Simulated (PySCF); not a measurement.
Ra(OCH3)2 at several levels of theory

Computed with PySCF 2.14.0 (density fitting, no spin-orbit coupling) at the geometry relaxed with PBE:

```xyz
11
Ra(OCH3)2 (singlet)
Ra    0.0000    0.0000    0.0000
O     0.0000    0.0000    2.4342
C     0.0000    0.0000    3.8142
H    -1.0027   -0.2410    4.2667
H     0.7100   -0.7478    4.2667
H     0.2926    0.9888    4.2667
O     0.0000    0.0000   -2.4342
C     0.0000    0.0000   -3.8142
H    -1.0027    0.2410   -4.2667
H     0.7100    0.7478   -4.2667
H     0.2926   -0.9888   -4.2667
```

| level | basis | state | HOMO (eV) | gap (eV) | charge on Ra1 (e) | dipole about the centre of mass (D) | largest force component (eV/Å) |
| --- | --- | --- | --- | --- | --- | --- | --- |
| PBE | Ra CRENBL with ECP78, O def2-SVP, C def2-SVP, H def2-SVP | singlet | -4.02 | 1.84 | 1.07 | 0.00 | 0.01 |
| TPSS | the same | singlet | -4.08 | 2.13 | 1.12 | 0.00 | 0.39 |
| CAM-B3LYP | the same | singlet | -6.76 | 5.74 | 1.20 | 0.00 | 0.36 |
| BP86 | the same | singlet | -4.09 | 2.05 | 1.08 | 0.00 | 0.11 |
| PBE | Ra CRENBL with ECP78, O def2-TZVP, C def2-TZVP, H def2-TZVP | singlet | -4.30 | 2.13 | 1.31 | 0.00 | 0.79 |
| PBE | Ra cc-pVDZ-X2C, O x2c-SVPall, C x2c-SVPall, H x2c-SVPall | singlet | -4.07 | 1.85 | 0.97 | 0.00 | 0.15 |

Charges are Mulliken's, which hang on the basis. The relaxation used the grid (50, 194), these runs (75, 302) or, all-electron (x2c bases, spin-free X2C Hamiltonian), (99, 590).

Task: What does BLYP with Ra CRENBL with ECP78, O def2-SVP, C def2-SVP, H def2-SVP give here?

Result: state singlet, HOMO (eV) -3.91, gap (eV) 1.72, charge on Ra1 (e) 1.05, dipole about the centre of mass (D) 0.00, largest force component (eV/Å) 0.31. Time: 5.5 s on 2 threads of Arm Neoverse V2 (shared host), from an already converged density.

In the first row's basis the gap widens with exact exchange: 1.7 to 2.1 eV for BLYP, PBE, BP86, TPSS (none); 5.7 eV for CAM-B3LYP (rising or full at long range).

A frequency check found unstable modes (3, the lowest at -53 cm⁻¹), so the relaxed geometry is probably a saddle point.
